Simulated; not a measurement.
Br2Mg, singlet, at a GFN2-xTB geometry (such geometries of metal compounds can be far from the true shape).

Here is a job for the program.
Input:
```yaml
crystal:
  periodic: [false, false, false]
  atoms:
    - {symbol: Mg, position_ang: [0.71270673, 0.02657021, -0.06912814]}
    - {symbol: Br, position_ang: [-0.31720719, 1.71987554, -1.33607982]}
    - {symbol: Br, position_ang: [0.07285059, -1.72898533, 1.35978090]}
basis:
  gaussian:
    orbitals: 6-31G
hamiltonian:
  xc: hf
magnetization: {spin_polarized: false}
correlation: {active_space: {window: {electrons: 6, orbitals: 5}}}
```

### Question
What does this run give for the total energy, number of basis functions?

### Answer

```
Property                          Result
-------------------------  -------------
total energy               -5343.8609 Eh
number of basis functions             71
```
